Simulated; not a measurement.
Reactions of AlClH₆Si₂ (`[AlH2][SiH]([SiH3])Cl`).

Program: an electronic-structure code. Geometries: PBE0-D4/def2-TZVP. ΔE: electronic, gas phase. CCSD(T)/CBS is the MP2 limit (def2-TZVPP, def2-QZVPP) plus CCSD(T) − MP2 in def2-TZVPP, frozen cores. This one scheme is used for every species. Functionals use def2-TZVPP. B3LYP here is the variant with VWN-RPA as its local correlation; programs differ in this. def2 core potentials past Kr. For Te outer-core shells are correlated without core-valence functions, which leaves a few kJ/mol of doubt a bond. One conformer a species, not always the lowest. Close contacts that the SMILES don't draw, and that count in the energies: Al···F 2.00 Å in `FC[S][AlH2]`.

| reaction | B2PLYP (kJ/mol) | PBE-D4 (kJ/mol) | CCSD/CBS(def2) (kJ/mol) | B3LYP-D4 (kJ/mol) |
| --- | --- | --- | --- | --- |
| `[AlH2][SiH]([SiH3])Cl` + `OC[SiH](F)F` → `F[SiH](F)C[O][AlH2]` + `[SiH3][SiH2]Cl` | -144 | -114 | -137 | -138 |
| `[AlH2][SiH]([SiH3])Cl` + H–F → `F[SiH]([SiH3])Cl` + `[AlH3]` | -134 | -103 | -125 | -127 |
| `[AlH2][SiH]([SiH3])Cl` + `FCS` → `FC[S][AlH2]` + `[SiH3][SiH2]Cl` | -115 | -95 | -116 | -107 |
| `[AlH2][SiH]([SiH3])Cl` + `CB[TeH]` → `CB[Te][AlH2]` + `[SiH3][SiH2]Cl` | -103 | -88 | -103 | -97 |
| `[AlH2][SiH]([SiH3])Cl` + `FCS` → `FCS[SiH3]` + `[AlH2][SiH2]Cl` | -45 | -32 | -44 | -41 |
| `[AlH2][SiH]([SiH3])Cl` + `C[Si](O)(F)Cl` → `C[Si](F)(Cl)[O][AlH2]` + `[SiH3][SiH2]Cl` | -165 | -133 | -163 | -160 |
| `[AlH2][SiH]([SiH3])Cl` + `COC[SiH2]F` → `CO[SiH]([SiH3])Cl` + `F[SiH2][CH2][AlH2]` | -220 | -191 | -222 | -211 |
| `[AlH2][SiH]([SiH3])Cl` + `BC#C` → `C#C[SiH]([SiH3])Cl` + `[BH2][AlH2]` | 59 | 71 | 53 | 63 |
| `[AlH2][SiH]([SiH3])Cl` + `O[SiH3]` → `O[SiH2][SiH]([SiH3])Cl` + `[AlH3]` | 12 | 7 | 11 | 6 |
| `[AlH2][SiH]([SiH3])Cl` + `CNBO` → `CN[SiH]([SiH3])Cl` + `O[BH][AlH2]` | 110 | 117 | 107 | 109 |

Give the CCSD(T)/CBS values in the same order. (Best estimate.)

The program gave: -135, -121, -117, -103, -44, -159, -220, 55, 10, 107 kJ/mol.

Largest T1 diagnostic: 0.014, for `BC#C`.

Wall times of runs on species here (2 to 13 atoms): PBE-D4/def2-TZVPP single point (26 runs), 0.2 to 12 s each; B3LYP-D4/def2-TZVPP single point (26 runs), 0.25 to 10 s each; PBE0-D4/def2-TZVP relaxation (26 runs), 0.76 s to 4.5 min each; CCSD(T)/def2-TZVPP single point (26 runs), 0.25 s to 8.1 min each. They ran on 2 to 4 threads of various AMD EPYC, Arm Neoverse and Intel Xeon processors (where recorded). Some hosts were shared with other jobs. The program was a development build.
